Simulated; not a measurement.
Results at the PBE0-D4/def2-TZVP geometry: size of the dipole moment (PBE/def2-TZVPP) 1.06 D; HOMO–LUMO gap (PBE0/def2-TZVPP) 7.12 eV; HOMO–LUMO gap (ωB97M-V/def2-TZVPP) 11.80 eV.

Each molecule was computed in one conformer, which needn't be the lowest.

Question: Which molecule gave them?
A. `C[SiH](N)[AlH2]`
B. `C1[CH2][GeH2][CH2]1`
C. `C=NC(N)(F)F`
D. `[NH2][Al]1[CH2][CH]1Cl`

Answer: C. The others give `[NH2][Al]1[CH2][CH]1Cl`: 2.02, 5.53, 9.32; `C1[CH2][GeH2][CH2]1`: 0.48, 8.31, 12.14; `C[SiH](N)[AlH2]`: 1.67, 5.01, 8.69.

Wall times of runs on species here: PBE0-D4/def2-TZVP relaxation (4 runs), 29 to 94 s each. They ran on 4 threads of Arm Neoverse V1. Shared hosts; development build.
